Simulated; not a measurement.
`C/C=[C](\N)[AlH2]` + `CCO` → `C[CH2][AlH2]` + `C/C=C(\N)O`  (formal exchange of groups at the Al–C bond)

Program: an electronic-structure code. Geometries: PBE0-D4/def2-TZVP. ΔE: electronic, gas phase. CCSD(T)/CBS is the MP2 limit (def2-TZVPP, def2-QZVPP) plus CCSD(T) − MP2 in def2-TZVPP, frozen cores. Double bonds are as drawn, so ΔE can hold a change between cis and trans. DFT in def2-TZVPP. Each species was taken in one conformer, which may not be the lowest.

```csv
level,ΔE (kJ/mol)
r2SCAN,-8.8
CCSD(T)/def2-TZVPP,-5.4
```

**Question.** What does CCSD(T)/CBS give? (An estimate is asked.)

**Answer.** The program gave: -4.1 kJ/mol. The listed levels differ from it by -4.7, -1.3 kJ/mol.

Largest T1 diagnostic among the species: 0.011.

CCSD(T)/CBS has its own doubt, a few kJ/mol and more with outer-core shells, so smaller differences from it don't rank the levels.

Wall times of runs on species here: CCSD(T)/def2-TZVPP single point (4 runs), 18 s to 2.9 min each. They ran on 2 to 4 threads of AMD EPYC 7R43 or Arm Neoverse V2 (where recorded). Some shared hosts; development build.
